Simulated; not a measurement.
Problem. The mean radii <r> (bohr) of the occupied orbitals of an atom or ion are listed with their occupations. All-electron calculation, Dirac Kohn-Sham, relativistic LDA (MacDonald-Vosko exchange, VWN5 correlation), spin-unpolarised, spherical densities, finite nucleus; Fermi nuclear charge, rms radius of each element as measured or else 0.836 A^(1/3) + 0.57 fm. Program: a radial shooting solver on a logarithmic mesh with Libxc functionals.

| orbital | occ. | <r> |
|---|---|---|
| 1s1/2 | 2 | 0.01267 |
| 2s1/2 | 2 | 0.05228 |
| 2p1/2 | 2 | 0.04199 |
| 2p3/2 | 4 | 0.05284 |
| 3s1/2 | 2 | 0.1351 |
| 3p1/2 | 2 | 0.1264 |
| 3p3/2 | 4 | 0.1449 |
| 3d3/2 | 4 | 0.1244 |
| 3d5/2 | 6 | 0.1298 |
| 4s1/2 | 2 | 0.2742 |
| 4p1/2 | 2 | 0.2691 |
| 4p3/2 | 4 | 0.2972 |
| 4d3/2 | 4 | 0.2840 |
| 4d5/2 | 2 | 0.2915 |

Name the element and its charge. Open shells, if any, fill j = l - 1/2 first.

Solution. Z = 97, berkelium, charge +55: Bk55+ in [Kr] 4d6. The 1s radius gives Z: for a bare nucleus <r> = (2 gamma + 1)/(2Z) with gamma = sqrt(1 - (Z/c)^2), 0.01244 bohr for Z = 97, and screening makes it slightly larger (0.01267 here). The occupations add up to 42, and the charge is Z minus that.

Time and hardware: the run behind this took 0.09 s on one thread (processor not recorded).
